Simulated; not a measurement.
Reactions of C₂H₇FOSeSi (`CO[SiH](F)[Se]C`).

Computed with an electronic-structure code on PBE0-D4/def2-TZVP structures; ΔE is electronic, products minus reactants. CBS: MP2 limit from def2 TZ/QZ plus the TZ coupled-cluster correction, frozen cores. This one scheme is used for every species, atoms too. Open shells (•) are unrestricted, without spin–orbit coupling. Spin–orbit coupling would lower the free atoms: a little for C, F, O, Si; clearly for Se. def2 core potentials past Kr. For Se, Zr outer-core shells are correlated without core-valence functions, so the limit isn't a true one: a few kJ/mol of doubt a bond, and 10 to 20 or more in all where bonds break to atoms. Scalar relativity is left out up to krypton. Each species was taken in one conformer, which may not be the lowest.

Task: Order these by ΔE at CCSD(T)/CBS, lowest first. (An estimate is asked.)
A. `CO[SiH](F)[Se]C` → `C[O]`• + `C[Se][SiH]F`•
B. `CO[SiH](F)[Se]C` + `CBF` → `C[Se]B(C)F` + `CO[SiH2]F`
C. `CO[SiH](F)[Se]C` + PH₃ → `C[Se]P` + `CO[SiH2]F`
D. `CO[SiH](F)[Se]C` → 2 C• + F• + 7 H• + O• + Se• + Si•
E. `CO[SiH](F)[Se]C` + `C#[C][Zr]([OH])([F])[O]C` → `C[O][Zr]([OH])([F])[Se]C` + `C#C[SiH](F)OC`
F. `CO[SiH](F)[Se]C` + `O[SiH2]F` → `CO[SiH](F)O[SiH2]F` + `C[SeH]`
G. `CO[SiH](F)[Se]C` + `BC#N` → `C[Se]C#N` + `B[SiH](F)OC`

Result: F (-17.3 kcal/mol), E (-11.4 kcal/mol), B (-1.7 kcal/mol), C (+10.5 kcal/mol), G (+40.0 kcal/mol), A (+123.5 kcal/mol), D (+1169.9 kcal/mol).

Largest T1 diagnostic: 0.019, for `C[O]`•.

Wall-clock times of runs on species here (4 to 14 atoms): PBE0-D4/def2-TZVP relaxation (17 runs), 2.5 s to 2.2 min each on 2 to 4 threads, plus one NVIDIA H100 GPU for 4 of the runs; PBE0-D4/def2-TZVP vibrational analysis (15 runs), 8.5 s to 5.4 min each on 2 to 4 threads, plus one NVIDIA H100 GPU for 2 of the runs. They ran on various AMD EPYC and Arm Neoverse processors (where recorded). Some hosts and some GPUs were shared with other jobs. The program was a development build.
